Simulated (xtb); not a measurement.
xtb input (GFN2-xTB):

```bash
xtb mol.xyz --gfn 2 --ohess tight --chrg 0 --uhf 0
```
mol.xyz:
```
12

C      2.23538054     0.42109128     0.24954733
Si     0.84251907    -0.75585826    -0.11965569
B     -1.01454053     0.14930043    -0.06991223
O     -1.17183283     1.42095836     0.27915405
O     -2.06993873    -0.61735778    -0.28009548
H      2.18199493     1.26990181    -0.41222340
H      3.15025111    -0.04877723     0.22106626
H      2.08224538     0.84560254     1.25829688
H      1.02804610    -1.30809291    -1.53770445
H      0.84996044    -1.94966820     0.83310281
H     -0.33047983     1.89520804     0.46093369
H     -2.94173953    -0.06579062    -0.24049046
```

Output:

```
           -------------------------------------------------
          |                Calculation Setup                |
           -------------------------------------------------

           -------------------------------------------------
          |                 G F N 2 - x T B                 |
           -------------------------------------------------

        Reference                      10.1021/acs.jctc.8b01176
      * Hamiltonian:
        H0-scaling (s, p, d)           1.850000    2.230000    2.230000
        zeta-weighting                 0.500000
      * Dispersion:
        s8                             2.700000
        a1                             0.520000
        a2                             5.000000
        s9                             5.000000
      * Repulsion:
        kExp                           1.500000    1.000000
        rExp                           1.000000
      * Coulomb:
        alpha                          2.000000
        third order                    shell-resolved
        anisotropic                    true
        a3                             3.000000
        a5                             4.000000
        cn-shift                       1.200000
        cn-exp                         4.000000
        max-rad                        5.000000

          ...................................................
          :                      SETUP                      :
          :.................................................:
          :  # basis functions                  33          :
          :  # atomic orbitals                  32          :
          :  # shells                           18          :
          :  # electrons                        30          :
          :  max. iterations                   250          :
          :  Hamiltonian                  GFN2-xTB          :
          :  restarted?                      false          :
          :  GBSA solvation                  false          :
          :  PC potential                    false          :
          :  electronic temp.          300.0000000     K    :
          :  accuracy                    1.0000000          :
          :  -> integral cutoff          0.2500000E+02      :
          :  -> integral neglect         0.1000000E-07      :
          :  -> SCF convergence          0.1000000E-05 Eh   :
          :  -> wf. convergence          0.1000000E-03 e    :
          :  Broyden damping             0.4000000          :
          :  net charge                          0          :
          :  unpaired electrons                  0          :
          ...................................................

 iter      E             dE          RMSdq      gap      omega  full diag
   1    -16.8495676 -0.168496E+02  0.704E+00    4.23       0.0  T
   2    -16.9825368 -0.132969E+00  0.495E+00    4.16       1.0  T
   3    -16.9920854 -0.954860E-02  0.257E+00    4.20       1.0  T
   4    -16.9890909  0.299448E-02  0.205E+00    4.35       1.0  T
   5    -16.9979413 -0.885032E-02  0.133E+00    4.33       1.0  T
   6    -17.0016644 -0.372316E-02  0.236E-01    4.29       1.0  T
[...]

   Z      Z             #   av. dist./Å        max./Å        min./Å
   1 H    6 C           3     1.0866885     1.0878062     1.0844901
   1 H    8 O           2     0.9580872     0.9608014     0.9553730
   5 B    8 O           2     1.3579797     1.3665737     1.3493857
   1 H   14 Si          2     1.4746311     1.4746954     1.4745668
   5 B   14 Si          1     1.9792652     1.9792652     1.9792652
   6 C   14 Si          1     1.9145622     1.9145622     1.9145622

           -------------------------------------------------
          |               Frequency Printout                |
           -------------------------------------------------
 projected vibrational frequencies (cm⁻¹)
eigval :       -0.00    -0.00    -0.00    -0.00     0.00     0.00
eigval :       26.59   103.67   142.14   265.28   292.33   354.37
eigval :      482.65   562.02   565.44   600.60   671.48   671.70
eigval :      729.53   805.74   810.91   836.53   955.43   967.98
eigval :     1204.89  1266.02  1370.45  1498.69  1506.02  2164.83
eigval :     2179.66  3016.08  3018.54  3057.99  3555.49  3652.25
 reduced masses (amu)
   1: 13.29   2: 14.73   3: 16.84   4: 16.30   5: 13.60   6: 19.93   7: 12.81   8: 11.93
   9:  1.87  10: 14.42  11:  5.77  12: 17.56  13:  7.40  14: 13.74  15:  2.44  16:  2.86
  17:  3.79  18:  2.49  19: 15.85  20:  2.39  21:  3.82  22:  4.57  23:  3.74  24:  6.62
  25: 11.26  26: 10.99  27:  3.04  28:  1.61  29:  1.61  30:  2.06  31:  1.64  32:  1.95
  33:  1.54  34:  1.69  35:  1.86  36:  1.88
 IR intensities (km·mol⁻¹)
   1:  0.03   2:  0.53   3:  0.20   4:  0.08   5:  0.93   6:  1.65   7:  0.02   8:  1.85
   9:  0.28  10:  2.45  11: 12.71  12: 12.39  13: 14.65  14: 49.61  15: 69.34  16:  5.36
  17:229.69  18:116.28  19:121.78  20:106.50  21: 79.68  22:340.96  23: 81.58  24:167.33
  25:347.90  26:196.96  27:  2.59  28:  0.03  29:  0.38  30:522.56  31:216.37  32: 48.92
  33: 21.43  34: 22.03  35:  8.51  36: 13.06
 Raman intensities (Ä⁴*amu⁻¹)
   1:  0.00   2:  0.00   3:  0.00   4:  0.00   5:  0.00   6:  0.00   7:  0.00   8:  0.00
Molecule has the following symmetry elements: (sigma)
It seems to be the Cs point group
   9:  0.00  10:  0.00  11:  0.00  12:  0.00  13:  0.00  14:  0.00  15:  0.00  16:  0.00
  17:  0.00  18:  0.00  19:  0.00  20:  0.00  21:  0.00  22:  0.00  23:  0.00  24:  0.00
  25:  0.00  26:  0.00  27:  0.00  28:  0.00  29:  0.00  30:  0.00  31:  0.00  32:  0.00
  33:  0.00  34:  0.00  35:  0.00  36:  0.00
 output can be read by thermo (or use thermo option).
 writing <g98.out> molden fake output.
 recommended (thermochemical) frequency scaling factor: 1.0
           -------------------------------------------------
          |             Thermodynamic Functions             |
           -------------------------------------------------

cs  symmetry found (for desy threshold:  0.10E+00) used in thermo

          ...................................................
          :                      SETUP                      :
          :.................................................:
          :  # frequencies                          30      :
          :  # imaginary freq.                       0      :
          :  linear?                             false      :
          :  only rotor calc.                    false      :
          :  symmetry                               cs      :
          :  rotational number                       1      :
          :  scaling factor                  1.0000000      :
          :  rotor cutoff                   50.0000000 cm⁻¹ :
          :  imag. cutoff                  -20.0000000 cm⁻¹ :
          :.................................................:

    mode    ω/cm⁻¹     T·S(HO)/kcal·mol⁻¹    T·S(FR)/kcal·mol⁻¹   T·S(vib)
   ------------------------------------------------------------------------
       1     26.59    -1.80933 (  7.41%)    -1.24260 ( 92.59%)    -1.28459
       2    103.67    -1.00900 ( 94.87%)    -0.84029 (  5.13%)    -1.00034
       3    142.14    -0.82734 ( 98.49%)    -0.74686 (  1.51%)    -0.82612
       4    265.28    -0.48502 ( 99.87%)    -0.56209 (  0.13%)    -0.48511
       5    292.33    -0.43544 ( 99.91%)    -0.53334 (  0.09%)    -0.43552
   ------------------------------------------------------------------------

   temp. (K)  partition function   enthalpy   heat capacity  entropy
                                   cal/mol     cal/K/mol   cal/K/mol   J/K/mol
 298.15  VIB   155.                 3128.133     20.288     18.727
         ROT  0.165E+06              888.752      2.981     26.851
         INT  0.256E+08             4016.885     23.268     45.578
         TR   0.826E+27             1481.254      4.968     39.385
         TOT                        5498.1392    28.2365    84.9624   355.4829

       T/K    H(0)-H(T)+PV         H(T)/Eh          T*S/Eh         G(T)/Eh
   ------------------------------------------------------------------------
    298.15    0.876184E-02    0.938178E-01    0.403684E-01    0.534494E-01
   ------------------------------------------------------------------------

         :::::::::::::::::::::::::::::::::::::::::::::::::::::
         ::                  THERMODYNAMIC                  ::
         :::::::::::::::::::::::::::::::::::::::::::::::::::::
         :: total free energy         -16.815518697694 Eh   ::
         ::.................................................::
         :: total energy              -16.868968143353 Eh   ::
         :: zero point energy           0.085056004593 Eh   ::
         :: G(RRHO) w/o ZPVE           -0.031606558935 Eh   ::
         :: G(RRHO) contrib.            0.053449445658 Eh   ::
         :::::::::::::::::::::::::::::::::::::::::::::::::::::

optimized geometry written to: xtbopt.xyz

           -------------------------------------------------
          | TOTAL ENERGY              -16.868968143353 Eh   |
          | TOTAL ENTHALPY            -16.775150296203 Eh   |
          | TOTAL FREE ENERGY         -16.815518697694 Eh   |
          | GRADIENT NORM               0.000424906649 Eh/α |
          | HOMO-LUMO GAP               4.246485150559 eV   |
           -------------------------------------------------

------------------------------------------------------------------------
Note: The following floating-point exceptions are signalling: IEEE_UNDERFLOW_FLAG IEEE_DENORMAL
normal termination of xtb
------------------------------------------------------------------------
 total:
 SCF:
 ANC optimizer:
 analytical hessian:
```
